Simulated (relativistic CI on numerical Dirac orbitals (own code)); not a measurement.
**Calculated levels, Mc92+**

Computed by Dirac-Coulomb-Breit CI, KLI orbitals optimised for each configuration, a model potential for QED, unscaled Slater integrals (own radial code, finite nucleus).

Configurations in the expansion (outside the closed core [Ne]): 3s2 3p6 3d5, 3s2 3p5 3d6, 3s2 3p4 3d7, 3s 3p6 3d6, 3p6 3d7, 3s2 3p6 3d4 4s, 3s 3p5 3d7, 3s2 3p6 3d4 4p, 3s2 3p6 3d4 4d, 3s2 3p5 3d5 4s, 3s2 3p6 3d4 4f, 3s2 3p6 3d3 4s2, 3s2 3p6 3d3 4s 4d, 3s2 3p6 3d4 5s, 3s2 3p6 3d3 4p2, 3p6 3d6 4s. Levels of other configurations are missing.

The lowest level is 3s2 3p6 3d5 2D_5/2, with 29 % of that term; Hund's rules for 3s2 3p6 3d5 give 6S with J = 5/2, of which the calculation keeps J, while another term leads.

```
No.  Configuration  Term     J   E (eV)    %   jj configuration (%)
  1    3s2 3p6 3d5    2D   5/2     0.00   29            3d5/2 (100)
  2    3s2 3p6 3d5    4P   5/2   539.41   27  3d3/2^3 3d5/2^2 (100)
  3    3s2 3p6 3d5    2H  11/2   553.47   49  3d3/2^3 3d5/2^2 (100)
  4    3s2 3p6 3d5    4G   7/2   555.84   28  3d3/2^3 3d5/2^2 (100)
  5    3s2 3p6 3d5    4D   3/2   562.55   35  3d3/2^3 3d5/2^2 (100)
  6    3s2 3p6 3d5    2G   9/2   567.50   40  3d3/2^3 3d5/2^2 (100)
  7    3s2 3p6 3d5    2D   5/2   576.99   45  3d3/2^3 3d5/2^2 (100)
  8    3s2 3p6 3d5    2G   7/2   583.74   39  3d3/2^3 3d5/2^2 (100)
  9    3s2 3p6 3d5    2S   1/2   590.37   39   3d3/2^3 3d5/2^2 (99)
 10    3s2 3p6 3d5    2D   3/2   622.79   69  3d3/2^3 3d5/2^2 (100)
 11    3s2 3p6 3d5    6S   5/2  1094.77   41  3d3/2^2 3d5/2^3 (100)
 12    3s2 3p6 3d5    4G  11/2  1105.06   52  3d3/2^2 3d5/2^3 (100)
 13    3s2 3p6 3d5    4D   7/2  1109.13   53  3d3/2^2 3d5/2^3 (100)
 14    3s2 3p6 3d5    2I  13/2  1109.84  100  3d3/2^2 3d5/2^3 (100)
 15    3s2 3p6 3d5    4G   9/2  1110.33   66  3d3/2^2 3d5/2^3 (100)
 16    3p5 3d6(3F)   4G°  11/2  1114.84   44  3p3/2^3 3d5/2^2 (100)
 17    3s2 3p6 3d5    4D   1/2  1125.95   80  3d3/2^2 3d5/2^3 (100)
 18    3s2 3p6 3d5    2F   5/2  1126.18   43  3d3/2^2 3d5/2^3 (100)
 19    3s2 3p6 3d5    4P   3/2  1126.73   54  3d3/2^2 3d5/2^3 (100)
 20    3p5 3d6(1D)   2D°   5/2  1131.88   32  3p3/2^3 3d5/2^2 (100)
 21    3s2 3p6 3d5    2H   9/2  1133.25   55  3d3/2^2 3d5/2^3 (100)
 22    3p5 3d6(3F)   4F°   9/2  1133.74   38  3p3/2^3 3d5/2^2 (100)
 23    3s2 3p6 3d5    2G   7/2  1137.00   61  3d3/2^2 3d5/2^3 (100)
 24    3p5 3d6(3P)   4D°   7/2  1141.66   36  3p3/2^3 3d5/2^2 (100)
 25    3s2 3p6 3d5    2D   3/2  1142.44   80  3d3/2^2 3d5/2^3 (100)
 26    3s2 3p6 3d5    4F   5/2  1145.56   66  3d3/2^2 3d5/2^3 (100)
 27    3s2 3p6 3d5    2G   7/2  1154.05   50  3d3/2^2 3d5/2^3 (100)
 28    3p5 3d6(1D)   2P°   1/2  1154.90   44  3p3/2^3 3d5/2^2 (100)
 29    3s2 3p6 3d5    4P   1/2  1157.03   53   3d3/2^2 3d5/2^3 (99)
 30    3s2 3p6 3d5    2G   9/2  1170.14   82  3d3/2^2 3d5/2^3 (100)
```

Energies count from the lowest computed level; ° marks odd parity. Percentages are summed over parent terms; the parents shown are those of the largest component, closed shells are left out there. Filled j subshells are mostly left out of the jj labels.

The mean weight of the leading LS term, summed over parents, in these 30 levels is 51 %, and that of the leading jj configuration (from the same eigenvectors) 100 %, so jj coupling describes them better and the LS labels are nominal.

At this charge energies of transitions that change n are usually good to better than 1 %, and those within a shell (Δn = 0) to a few per cent.

LS names give the leading component of a level, which can be under half, so a name can repeat, a term be missing and a line seem to break the LS rules.

Cost: the run behind this took 0.9 s (wall time) on one thread (processor not recorded).
